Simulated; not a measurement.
All-electron atom: the neptunium ion Np82+ in [Ne] 3s1.

All-electron calculation, scalar-relativistic Kohn-Sham, BLYP, spin-polarised, spherical densities, finite nucleus; open shells are filled with parallel spins first (spin-orbit coupling, left out, can overturn this in heavy ions); Fermi nuclear charge, rms radius 5.7436 fm. Program: a radial shooting solver on a logarithmic mesh with Libxc functionals.

Energy parts (hartree):
total: -19015.9368
kinetic: 23771.9688
electron-nucleus: -43765.0119
Hartree: 1169.5163
exchange-correlation: -192.4100

Orbitals (lengths in bohr, moments of r in powers of bohr; r(90%) holds 90 % of the orbital's charge):
orbital  occ.  eigenvalue (hartree)  <1/r>  r(90%)
1s up       1             -4683.706  125.1  0.0249
1s down     1             -4683.461  125.0  0.0249
2s up       1             -1114.375  29.87  0.0869
2s down     1             -1114.125  29.87  0.0869
2p up       3             -974.7226  24.82  0.0845
2p down     3             -974.4869  24.83  0.0845
3s up       1             -458.4859  11.96   0.196
3s down     0             -457.2181  11.96   0.197

The highest occupied level is 3s up at -12476.0 eV. Summed over all electrons, <r^2> = 0.04830 bohr^2, which gives a Langevin (diamagnetic) susceptibility term of -0.0383 x 10^-6 cm^3/mol. The density falls to 0.001 e/bohr^3 at r = 0.39 bohr.

Cost: the calculation behind this took 0.1 s (wall time) on one thread (processor not recorded).
